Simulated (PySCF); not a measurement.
# How methods differ on the ionisation energy of Db⁶³⁺

Db⁶³⁺ [Kr] 4d6 [4d3/2^4 4d5/2^2, M_J = 4] → Db⁶⁴⁺ [Kr] 4d5 [4d3/2^4 4d5/2^1, M_J = 5/2], as a difference of total energies. Computed with PySCF 2.14 in an even-tempered Gaussian basis (15 s from 12 bohr⁻², ratio 2.8; 14 p from 15 bohr⁻², ratio 2.8; 9 d from 15 bohr⁻², ratio 2.8; 3 f from 59 bohr⁻², ratio 3), with the two-component X2C-1e Hamiltonian. Correlated levels: [Ar] 3d10 frozen; the 86 highest virtual spinors dropped. "Screened" scales the spin-orbit matrix elements by Boettger's factors to mimic the two-electron term; Breit and QED terms are absent.

| method | ionisation energy (eV) |
| --- | --- |
| GHF (spin-free) | 4361.2 |
| GMP2 (spin-free) | 4361.5 |
| GHF (screened spin-orbit) | 4323.4 |
| GMP2 (screened spin-orbit) | 4323.0 |

Breit and QED terms and the two-electron picture change are absent.

The spin-free rows relax to the high-spin LS determinant and lack the spin-orbit shift.

The labels give the starting determinants; with spin-orbit coupling the two ends relaxed to ⟨J²⟩ = 20.00, ⟨L²⟩ = 14.28, ⟨S²⟩ = 2.98 and ⟨J²⟩ = 8.75, ⟨L²⟩ = 7.63, ⟨S²⟩ = 2.89.

For comparison: 4326 ± 19 eV (theoretical estimate listed by NIST; NIST Atomic Spectra Database, ionization energies).
